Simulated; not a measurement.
Basis-set series for C$_{8}$H$_{4}$Hf (`C#[C][Hf]([C]#C)([C]#C)[C]#C`). Charge 0, multiplicity 1. Hf takes the def2 core potential. The geometry is a stationary point of PBE0-D4/def2-TZVP.

```xyz
13

C    -0.696    1.767    2.802
C    -0.445    1.134    1.794
Hf    0.001    0.000    0.001
C     1.663    0.920   -1.043
C     2.592    1.436   -1.634
C    -1.739   -0.022   -1.293
C    -2.711   -0.031   -2.023
C     0.523   -2.033    0.545
C     0.816   -3.172    0.855
H    -0.916    2.322    3.686
H     3.407    1.890   -2.152
H    -3.566   -0.040   -2.663
H     1.071   -4.172    1.125
```

```tsv
functional	basis	functions	energy (Eh)	HOMO (eV)	LUMO (eV)
PBE0-D4	def2-SVP	164	-354.40450	-8.12	-2.36
PBE0-D4	def2-TZVPP	360	-354.76645	-8.16	-2.39
ωB97M-V	def2-SVP	164	-354.60497	-10.33	-0.35
ωB97M-V	def2-TZVPP	360	-354.98258	-10.37	-0.40
```

Problem. Give the rows for def2-QZVPP. (Estimate.)

Solution. Computed: 
```csv
functional,basis,functions,energy (Eh),HOMO (eV),LUMO (eV)
PBE0-D4,def2-QZVPP,657,-354.78334,-8.17,-2.41
ωB97M-V,def2-QZVPP,657,-354.99744,-10.38,-0.43
```

Wall times of runs on this molecule (13 atoms): PBE0-D4/def2-SVP single point, 3.6 s on 2 threads; PBE0-D4/def2-TZVP vibrational analysis, 4.4 min on one NVIDIA H100 GPU, with 2 threads. The processor was AMD EPYC 7R13. The hosts and some GPUs were shared with other jobs. The program was a development build.
